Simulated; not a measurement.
Series [Mn(IV)(acac)2X2]: binding per atom (eV) at several levels, gas phase, relaxed structures. Binding counts from free atoms in the multiplicity of their measured ground term, without zero-point energy. Names give formal oxidation states. A dash marks a value that wasn't run or was left out as unsound. The structures are stationary points that may keep the symmetry of their start. Remarks come from the PBE and PBE0 runs and from stability tests at other levels; not every state was tested.

```json
{"species": "trans-MnBr2(acac)2 (C10H14Br2MnO4)", "state": "quartet", "geometry": "PBE-D4/def2-SVP", "PBE-D4/def2-SVP": "4.68", "PBE-D4/def2-TZVP": "4.61", "r2SCAN-D4/def2-TZVP": "4.48", "B3LYP-D4/6-31G": "4.30", "PBE0-D4/def2-TZVP": "4.44", "remarks": "spin-contaminated (⟨S²⟩ up to 3.92)"}
{"species": "cis-MnBr2(acac)2 (C10H14Br2MnO4)", "state": "quartet", "geometry": "PBE-D4/def2-SVP", "PBE-D4/def2-SVP": "4.68", "PBE-D4/def2-TZVP": "4.61", "r2SCAN-D4/def2-TZVP": "4.47", "B3LYP-D4/6-31G": "4.29", "PBE0-D4/def2-TZVP": "4.43", "remarks": "spin-contaminated (⟨S²⟩ up to 3.97)"}
{"species": "cis-MnF2(acac)2 (C10H14F2MnO4)", "state": "quartet", "geometry": "PBE-D4/def2-SVP", "PBE-D4/def2-SVP": "4.80", "PBE-D4/def2-TZVP": "4.72", "r2SCAN-D4/def2-TZVP": "4.58", "B3LYP-D4/6-31G": "4.42", "PBE0-D4/def2-TZVP": "4.54", "remarks": "–"}
{"species": "trans-Mn(OH)2(acac)2 (C10H16MnO6)", "state": "quartet", "geometry": "PBE-D4/def2-SVP", "PBE-D4/def2-SVP": "4.71", "PBE-D4/def2-TZVP": "4.65", "r2SCAN-D4/def2-TZVP": "4.51", "B3LYP-D4/6-31G": "–", "PBE0-D4/def2-TZVP": "4.46", "remarks": "–"}
```

Q: Estimate the column for PBE0-D4/def2-SVP.

A: trans-MnBr2(acac)2 (C10H14Br2MnO4) 4.50; cis-MnBr2(acac)2 (C10H14Br2MnO4) 4.50; cis-MnF2(acac)2 (C10H14F2MnO4) 4.60; trans-Mn(OH)2(acac)2 (C10H16MnO6) 4.52.

Timing: 37 timed runs behind this (inputs of 31 to 33 atoms) needed 4.3 s to 2.4 min of wall time each (median 14 s), on 2 to 8 threads of AMD EPYC 7R13 or Intel Xeon 6975P-C, plus one NVIDIA H100 GPU for 28 of the runs. Among them: PBE-D4/def2-SVP single point (4 runs), 5.5 to 14 s each on 2 to 8 threads, plus one NVIDIA H100 GPU for 3 of the runs; PBE-D4/def2-SVP relaxation (4 runs), 37 s to 2.4 min each on 2 to 8 threads, plus one NVIDIA H100 GPU for 3 of the runs. Each time covers all that its run computed. The hosts and some GPUs were shared, and the program was a development build.
